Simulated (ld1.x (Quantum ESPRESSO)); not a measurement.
**Building the PAW potential for Tb (Z = 65) (LDA (PZ), scalar-relativistic).**

Input for ld1.x (Quantum ESPRESSO) 7.5:

```
&input
   title='Tb', zed=65., rel=1, dft='PZ', iswitch=3,
   config='[Xe] 4f8.5 5d0.5 6s2 6p0',
   nld=4, rlderiv=2.35, eminld=-13.0, emaxld=5.0, deld=0.04
 /
 &inputp
   pseudotype=3, lpaw=.true., tm=.true., lloc=-2, rcloc=1.80,
   nlcc=.false.,
   which_augfun='BESSEL', rmatch_augfun=0.80,
   file_pseudopw='Tb.UPF', file_wfcaegen='ae.wfc', file_wfcncgen='nc.wfc', file_beta='beta', file_chi='chi', file_wfcusgen='us.wfc'
 /
8
5S  1  0   2.00   0.00  1.75  2.00  0.0
6S  2  0   2.00   0.00  1.75  2.00  0.0
5P  2  1   6.00   0.00  2.05  2.15  0.0
6P  3  1   0.00   0.00  2.05  2.15  0.0
4D  3  2  10.00   0.00  0.85  1.10  0.0
5D  4  2   0.50   0.00  0.85  1.10  0.0
4F  4  3   8.50   0.00  0.75  1.00  0.0
4F  4  3   0.00   0.15  0.75  1.00  0.0
 &test
   configts(1)='4d10 4f8.5 5s2 5p6 5d0.5 6s2 6p0'
 /
```

Command:

```bash
ld1.x < Tb.in > Tb.out
```

The program printed (shortened: banner, matrices, multipoles, cross overlaps and the repeated all-electron block are left out):

```
Program LD1 v.7.5
     --------------------------- All-electron run ----------------------------

     Tb
     scalar relativistic calculation

     atomic number is 65.00
     dft =PZ   lsd =0 sic =0 latt =0  beta=0.20 tr2=1.0E-14
     Exchange-correlation= PZ
                           (   1   1   0   0   0   0   0)
     mesh =1263 r(mesh) =  99.54529 a.u. xmin = -7.00 dx = 0.01250
     1 Ry =  13.60569312 eV, c = 137.03599908

     n l     nl                  e(Ry)          e(Ha)          e(eV)
     1 0     1S 1( 2.00)     -3808.4753     -1904.2376    -51816.9458
     2 0     2S 1( 2.00)      -631.6105      -315.8052     -8593.4981
     2 1     2P 1( 6.00)      -561.4966      -280.7483     -7639.5503
     3 0     3S 1( 2.00)      -140.2640       -70.1320     -1908.3890
     3 1     3P 1( 6.00)      -118.6433       -59.3216     -1614.2237
     4 0     4S 1( 2.00)       -27.9441       -13.9720      -380.1988
     4 1     4P 1( 6.00)       -20.8174       -10.4087      -283.2355
     3 2     3D 1(10.00)       -90.4141       -45.2070     -1230.1462
     5 0     5S 1( 2.00)        -3.6399        -1.8200       -49.5238
     5 1     5P 1( 6.00)        -1.9474        -0.9737       -26.4955
     4 2     4D 1(10.00)       -11.0344        -5.5172      -150.1308
     4 3     4F 1( 8.50)        -0.4482        -0.2241        -6.0984
     5 2     5D 1( 0.50)        -0.1500        -0.0750        -2.0404
     6 0     6S 1( 2.00)        -0.3038        -0.1519        -4.1329
     6 1     6P 1( 0.00)        -0.0977        -0.0489        -1.3293

     final scf error:  6.4E-15 reached in  32 iterations

     Etot =  -23402.328781 Ry,  -11701.164391 Ha, -318404.903760 eV

     Ekin =   25184.138947 Ry,   12592.069473 Ha,  342647.666075 eV
     Encl =  -57194.767512 Ry,  -28597.383756 Ha, -778174.455006 eV
     Eh   =    9104.217576 Ry,    4552.108788 Ha,  123869.190462 eV
     Exc  =    -495.917792 Ry,    -247.958896 Ha,   -6747.305291 eV

     normalization and overlap integrals

     s(1S/1S) =  1.000000  <r> =   0.0215  <r2> =    0.0006  r(max) =   0.0136
     s(2S/2S) =  1.000000  <r> =   0.0916  <r2> =    0.0099  r(max) =   0.0772
     s(2P/2P) =  1.000000  <r> =   0.0809  <r2> =    0.0080  r(max) =   0.0632
     s(3S/3S) =  1.000000  <r> =   0.2396  <r2> =    0.0656  r(max) =   0.2205
     s(3P/3P) =  1.000000  <r> =   0.2383  <r2> =    0.0658  r(max) =   0.2150
     s(4S/4S) =  1.000000  <r> =   0.5415  <r2> =    0.3310  r(max) =   0.5031
     s(4P/4P) =  1.000000  <r> =   0.5735  <r2> =    0.3743  r(max) =   0.5289
     s(3D/3D) =  1.000000  <r> =   0.2166  <r2> =    0.0551  r(max) =   0.1761
     s(5S/5S) =  1.000000  <r> =   1.3162  <r2> =    1.9515  r(max) =   1.1772
     s(5P/5P) =  1.000000  <r> =   1.5554  <r2> =    2.7575  r(max) =   1.3339
     s(4D/4D) =  1.000000  <r> =   0.6230  <r2> =    0.4506  r(max) =   0.5491
     s(4F/4F) =  1.000000  <r> =   0.8707  <r2> =    1.0259  r(max) =   0.5491
     s(5D/5D) =  1.000000  <r> =   3.0477  <r2> =   11.6746  r(max) =   2.0403
     s(6S/6S) =  1.000000  <r> =   3.9906  <r2> =   18.1294  r(max) =   3.3639
     s(6P/6P) =  1.000000  <r> =   5.6563  <r2> =   36.8745  r(max) =   4.6558

     ------------------------ End of All-electron run ------------------------

     --------------------- Generating PAW atomic setup --------------------

      Generating local potential from pseudized AE potential:
      Matching radius rcloc =   1.8000
      Enforcing V''(0)=0 (lloc=-2)

      Local pseudo, rcloc= 1.778 Estimated cut-off energy=    10.09 Ry

      Computing core charge for PAW:

       r > 0.36 : true rho core
       r < 0.36 : rho core = a sin(br)/r    a= 127.19  b=   6.86

      Integrated core pseudo-charge :  15.46
      Wfc-us  5S rcutus= 2.015  Estimated cut-off energy=    13.39 Ry
      Wfc-us  6S rcutus= 2.015  Estimated cut-off energy=    26.62 Ry
      Wfc-us  5P rcutus= 2.172  Estimated cut-off energy=    17.67 Ry
      Wfc-us  6P rcutus= 2.172  Estimated cut-off energy=    30.75 Ry
      Wfc-us  4D rcutus= 1.106  Estimated cut-off energy=   101.01 Ry
      Wfc-us  5D rcutus= 1.106  Estimated cut-off energy=    81.02 Ry
      Wfc-us  4F rcutus= 1.001  Estimated cut-off energy=   156.75 Ry
      Wfc-us  4F rcutus= 1.001  Estimated cut-off energy=   160.27 Ry

     Required augmentation: BESSEL   radius:    0.800000
     Suggested rho cutoff for augmentation: 236.18 Ry

     Estimated PAW energy =-1265.033834 Ryd

     ------------------- End of pseudopotential generation -------------------

     Computing logarithmic derivative in   2.35580
     Computing logarithmic derivative in   2.35580
     Computing the partial wave expansion
     R is outside the sphere for l=    0 j= 0.00
     R is outside the sphere for l=    0 j= 0.00
     R is outside the sphere for l=    1 j= 0.00
     R is outside the sphere for l=    1 j= 0.00
     R is outside the sphere for l=    2 j= 0.00
     R is outside the sphere for l=    2 j= 0.00
     R is outside the sphere for l=    3 j= 0.00
     R is outside the sphere for l=    3 j= 0.00

     ---------------------- Testing the pseudopotential ----------------------

     Tb
     scalar relativistic calculation

     atomic number is 65.00   valence charge is 29.00
     dft = SLA  PZ   NOGX NOGC   lsd =0 sic =0 latt =0  beta=0.20 tr2=1.0E-14
     mesh =1263 r(mesh) =  99.54529 xmin = -7.00 dx = 0.01250

     n l     nl             e AE (Ry)        e PS (Ry)    De AE-PS (Ry)
     3 2     4D   1(10.00)      -11.03441      -11.03418       -0.00024
     4 3     4F   1( 8.50)       -0.44823       -0.44806       -0.00017
     1 0     5S   1( 2.00)       -3.63993       -3.64000        0.00007
     2 1     5P   1( 6.00)       -1.94739       -1.94737       -0.00002
     4 2     5D   1( 0.50)       -0.14996       -0.14994       -0.00002
     2 0     6S   1( 2.00)       -0.30376       -0.30377        0.00001
     3 1     6P   1( 0.00)       -0.09770       -0.09771        0.00000

     eps = 2.6E-15  iter = 15

     Etot =  -23402.328781 Ry,  -11701.164391 Ha, -318404.903760 eV
     Etotps = -1265.033829 Ry,    -632.516914 Ha,  -17211.662065 eV

     Ekin =    1219.288923 Ry,     609.644461 Ha,   16589.270908 eV
     Encl =   -2722.213551 Ry,   -1361.106775 Ha,  -37037.602189 eV
     Ehrt =     733.808826 Ry,     366.904413 Ha,    9983.977694 eV
     Ecxc =    -495.918026 Ry,    -247.959013 Ha,   -6747.308478 eV

     ---------------------- End of pseudopotential test ----------------------
```

The ghost test of this file was not conclusive. Its overlap operator is not positive definite in a basis up to 400 Ry (lowest eigenvalue s -0.25, p -0.03), so the file is unfit for use: the generalised eigenproblem breaks down once the basis is large enough, and its test numbers describe a broken file.

Generation and configuration tests took about 1.7 s on one core of a shared server CPU.
